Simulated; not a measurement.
AlMe2(AsH2) (C2H8AlAs), relaxed as a singlet with RKS PBE-D4/def2-SVP, starting from the GFN2-xTB geometry. Force threshold 0.02 eV/Å.

Start:

| atom | x (Å) | y (Å) | z (Å) |
| --- | --- | --- | --- |
| Al1 | -0.1916 | 0.2253 | 0.0236 |
| C2 | 0.5759 | -1.5073 | -0.6110 |
| H3 | -0.1024 | -2.3523 | -0.4358 |
| H4 | 1.5072 | -1.7549 | -0.0884 |
| H5 | 0.8024 | -1.5188 | -1.6847 |
| C6 | 0.2631 | 0.8407 | 1.8686 |
| H7 | 1.3328 | 1.0433 | 1.9954 |
| H8 | 0.0091 | 0.0965 | 2.6320 |
| H9 | -0.2624 | 1.7647 | 2.1467 |
| As10 | -1.5942 | 1.5224 | -1.4716 |
| H11 | -0.3672 | 1.4833 | -2.3635 |
| H12 | -1.9728 | 0.1570 | -2.0114 |

Question: Estimate the energy that the relaxation releases and the steps that it takes.

Answer: 3.7 kcal/mol, in 23 steps; 21 s on 4 threads of Arm Neoverse V2 on a shared host. No frequencies were taken in this run, so the end may be a saddle point.

Question: Does the start keep its bonding?

Answer: By distances, no bond broke or formed. The bond that changes most is Al1–As10, from 2.43 to 2.46 Å (atoms count from 1).

Question: Predict the relaxed structure.

Answer: 
Cartesian coordinates in Å:
```
Al -0.169 0.011 -0.003
C 0.541 -1.770 -0.460
H -0.264 -2.535 -0.392
H 1.362 -2.091 0.215
H 0.918 -1.811 -1.504
C 0.368 0.932 1.654
H 1.466 1.106 1.665
H 0.146 0.296 2.539
H -0.129 1.911 1.806
As -1.907 1.005 -1.436
H -1.186 2.366 -1.377
H -1.145 0.579 -2.707
```
Bond lengths: 2 × Al–C 1.97 Å; 1 × Al–As 2.46 Å; 6 × C–H 1.11 Å; 2 × As–H 1.54 Å.
